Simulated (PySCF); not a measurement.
C7H9NOS.
Atom-mapped SMILES: `[CH2:1]=[N:2][CH2:3][c:4]1[cH:5][c:6]([S:7][CH3:8])[cH:9][o:10]1`

NICS is the negative of the GIAO shielding at a point without a nucleus: at the ring centre (0) and 1 Å above and below it (1); zz is the component along the ring normal. Level: GIAO PBE0/pcSseg-1 (PySCF, non-relativistic, gas phase) on the GFN2-xTB geometry, one conformer.

Ring bond lengths (Å), with Mayer bond orders in brackets: C4–C5 1.366 (1.52), C5–C6 1.421 (1.20), C6–C9 1.367 (1.56), C9–O10 1.346 (1.07), O10–C4 1.348 (1.05).

**Question.** What do the NICS probes read (ppm)?

**Answer.** 
```tsv
ring	type	NICS(0)	NICS(1), two faces	NICS(1)zz, two faces	rms pucker (Å)	centre to ring atoms, mean (Å)
C4–C5–C6–C9–O10	5-membered ring with O; formal bonds all aromatic	-10.9	-9.4 / -9.7	-24.5 / -24.9	0.00	1.16
```

**Question.** What do they say, and how far can they be read as aromaticity?

**Answer.** 
- C4–C5–C6–C9–O10: mean NICS(1)zz -24.7 ppm, shielded, aromatic by this magnetic criterion (flat ring, no four-coordinate atom).

**Question.** How equal are the bonds by HOMA? HOMA = 1 − mean of α(R − Ropt)² over the ring bonds, with Krygowski's 1993 parameters (CC: Ropt 1.388 Å, α 257.7 Å⁻²; CO: Ropt 1.265 Å, α 157.38 Å⁻²).

**Answer.** 
- C4–C5–C6–C9–O10: HOMA 0.47; the largest term is that of O10–C4, α(R − Ropt)² = 1.09.

**Question.** Give the inner angles of the rings and the Hirshfeld charges of the ring atoms.

**Answer.** 
- C4–C5–C6–C9–O10: C4 110.3° (+0.058 e), C5 106.0° (-0.097 e), C6 105.9° (-0.060 e), C9 110.4° (-0.015 e), O10 107.4° (-0.059 e); sum 540.0° against 540° for a flat convex ring.

The values belong to the conformer `[CH2:1]=[N:2][CH2:3][c:4]1[cH:5][c:6]([S:7][CH3:8])[cH:9][o:10]1`: C1–N2–C3–C4 -3°, N2–C3–C4–C5 -80°, C5–C6–S7–C8 -5°.

Cost: the PBE0/pcSseg-1 NMR shielding run behind this (19 atoms in its input) took 46 s (wall time) on one thread of Arm Neoverse V2, with a peak memory of 1 GiB. The host was shared, so the time is rough.
